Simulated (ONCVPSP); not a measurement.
astatine: ONCV pseudisation with LDA (Perdew-Wang 92), fully relativistic reference atom.

Input for ONCVPSP 4.0.1:

```
# ATOM AND REFERENCE CONFIGURATION
# atsym  z   nc   nv     iexc    psfile
  At 85.00   13    2  -001012      upf
#
#   n    l    f
    1    0    2.00
    2    0    2.00
    2    1    6.00
    3    0    2.00
    3    1    6.00
    3    2   10.00
    4    0    2.00
    4    1    6.00
    4    2   10.00
    4    3   14.00
    5    0    2.00
    5    1    6.00
    5    2   10.00
    6    0    2.00
    6    1    5.00
#
# PSEUDOPOTENTIAL AND OPTIMIZATION
# lmax
    2
#
#   l,   rc,      ep,       ncon, nbas, qcut
    0    1.50    0.00    4    7    4.80
    1    1.65    0.00    4    8    4.40
    2    1.30    0.07    4    8    8.50
#
# LOCAL POTENTIAL
# lloc, lpopt,  rc(5),   dvloc0
    4    5    1.25    0.00
#
# VANDERBILT-KLEINMAN-BYLANDER PROJECTORs
# l, nproj, debl
    0    2    2.30
    1    2    0.40
    2    2    1.10
#
# MODEL CORE CHARGE
# icmod, fcfact, rcfact
    4    0.25    0.00
#
# LOG DERIVATIVE ANALYSIS
# epsh1, epsh2, depsh
   -2.00    5.00    0.02
#
# OUTPUT GRID
# rlmax, drl
    6.00    0.01
#
# TEST CONFIGURATIONS
# ncnf
    4
# nvcnf
#   n    l    f
    2
    6    0    2.00
    6    1    4.00
#
    2
    6    0    2.00
    6    1    3.00
#
    2
    6    0    2.00
    6    1    2.00
#
    2
    6    0    1.00
    6    1    6.00
#
```

Command:

```bash
oncvpspr.x < At.dat > At.out
```

The program printed (shortened: citation, most of the input echo, consistency checks and plot data are left out):

```
ONCVPSP  (Optimized Norm-Conservinng Vanderbilt PSeudopotential)
relativistic version 4.0.1

#   n    l    f        energy (Ha)
    1    0    2.00    -3.5163505D+03
    2    0    2.00    -6.3691019D+02
    2    1    6.00    -5.1708736D+02    -6.1256359D+02
    3    0    2.00    -1.5535321D+02
    3    1    6.00    -1.2280366D+02    -1.4432356D+02
    3    2   10.00    -1.0030012D+02    -1.0482732D+02
    4    0    2.00    -3.6550388D+01
    4    1    6.00    -2.6332381D+01    -3.1716186D+01
    4    2   10.00    -1.7488877D+01    -1.8492601D+01
    4    3   14.00    -7.0218488D+00    -7.2606589D+00
    5    0    2.00    -6.8326324D+00
    5    1    6.00    -3.9949567D+00    -5.1006490D+00
    5    2   10.00    -1.3927488D+00    -1.5374169D+00
    6    0    2.00    -7.1736124D-01
    6    1    5.00    -2.2276633D-01    -3.3388477D-01

Reference configufation results
  iterations    25
  all-electron total energy (Ha)   -2.29155848D+04

Begin loop to  construct optimized pseudo wave functions
and semi-local pseudopoentials for all angular momenta

   Wellstate for l =  0  n =  7 kap= -1
     eigenvalue =   1.5826
     asymptotic potential =   2.0826
     half-point radius =  2.5852

Calculating optimized projector #   1

 for l=   0

    Fraction of norm inside rc  0.237079
    Optimizing pswf for qcut=   4.80 a_B^-1,  ecut=  11.54 Ha
    Residual kinetic energy error=  1.72D-03 Ha
 ERROR pspot:  first pseudo wave function has node,          program will stop
 ERROR pspot: try changing psp parameters for this l
```

The run stopped because the optimised pseudo-wave of the first projector has a node, so the radial equation cannot be inverted for a potential.

The run took about 0.21 s on one core of a shared server CPU.
